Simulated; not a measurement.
Molecule: TaH5 (charge 0, singlet). SMILES: [TaH5]

Atoms: Ta1, H2, H3, H4, H5, H6. Bonds: Ta1-H2, Ta1-H3, Ta1-H4, Ta1-H5, Ta1-H6.

Optimised bond lengths (Å) and angles (degrees) at several levels: PBE/def2-TZVP with the program; B3LYP-D3(BJ)/def2-TZVP with the program; MP2/def2-TZVP with the program.

```csv
coordinate,PBE/def2-TZVP,B3LYP-D3(BJ)/def2-TZVP,MP2/def2-TZVP
Ta1-H2,1.764,1.760,1.760
Ta1-H6,1.796,1.794,?
H2-Ta1-H3,77.2,77.6,?
H2-Ta1-H5,123.7,124.9,124.9
```

### Question
Complete the blanks.

### Answer

- Ta1-H6, MP2/def2-TZVP: 1.801
- H2-Ta1-H3, MP2/def2-TZVP: 77.7
